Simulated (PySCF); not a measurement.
How the electrostatic solvation energy scales with the dielectric constant

System: CHO, charge +1, singlet, at a GFN2-xTB geometry (a state made from the parent by changing its charge). Level: B3LYP/def2-SVPD (PySCF). Sums are taken with unrounded values, so a last digit can differ.

IEF-PCM at a fixed geometry gives E(solvent) - E(gas) = -78.51 kcal/mol in dimethylsulfoxide (ε = 46.826). Other solvents: dichloromethane (ε = 8.93), chloroform (ε = 4.7113), toluene (ε = 2.3741).

Task: Estimate the other solvents by scaling with f(ε) = 1 - 1/ε (Born, for a charge).

Result: f = 0.9786 for dimethylsulfoxide; each estimate is -78.51 × f(ε)/0.9786.
| solvent | f(ε) | estimate (kcal/mol) | IEF-PCM run (kcal/mol) |
|---|---|---|---|
| dichloromethane | 0.8880 | -71.24 | -71.08 |
| chloroform | 0.7877 | -63.20 | -62.89 |
| toluene | 0.5788 | -46.43 | -45.99 |
A sphere with this energy has the Born radius q²f/(2|ΔE|) = 2.07 Å. Cavity and dispersion terms are in neither column.
